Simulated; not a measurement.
Values are calculated unless marked as measured or tabulated.
The palladium ion Pd+, 45 electrons, occupied as [Kr] 4d9. Level of theory: scalar-relativistic Kohn-Sham, BLYP, spin-polarised, spherical densities, finite nucleus; open shells are filled with parallel spins first (spin-orbit coupling, left out, can overturn this in heavy ions); Fermi nuclear charge, rms radius 4.5318 fm (a radial shooting solver on a logarithmic mesh with Libxc functionals).

Unscreened Slater integrals over Kohn-Sham orbitals (hartree). They are taken over the spin-up orbitals. Empty in this configuration: 5s.

\begin{tabular}{lr}
integral & value \\ \hline
F0(4d,4d) & 0.62577 \\
F2(4d,4d) & 0.30500 \\
F4(4d,4d) & 0.19712 \\
F0(4d,4p) & 0.72043 \\
F2(4d,4p) & 0.34594 \\
G1(4d,4p) & 0.43140 \\
G3(4d,4p) & 0.26188 \\
F0(4d,4s) & 0.74333 \\
G2(4d,4s) & 0.31222 \\
F0(4d,5s) & 0.38066 \\
G2(4d,5s) & 0.069504 \\
F0(4p,4p) & 0.86627 \\
F2(4p,4p) & 0.45317 \\
F0(4p,4s) & 0.90566 \\
G1(4p,4s) & 0.61332 \\
F0(4p,5s) & 0.39664 \\
G1(4p,5s) & 0.023193 \\
F0(4s,4s) & 0.95149 \\
F0(4s,5s) & 0.39980 \\
G0(4s,5s) & 0.014967 \\
F0(5s,5s) & 0.31274 \\
\end{tabular}

Derived for the open shells (J is the average intra-shell exchange parameter used in DFT+U). 4d: Racah B = F2/49 - 5 F4/441 = 0.003990 hartree, C = 35 F4/441 = 0.01564 hartree, C/B = 3.92, F4/F2 = 0.646, J = (F2 + F4)/14 = 0.03587 hartree.

Cost: the calculation behind this took 0.21 s (wall time) on one thread (processor not recorded).
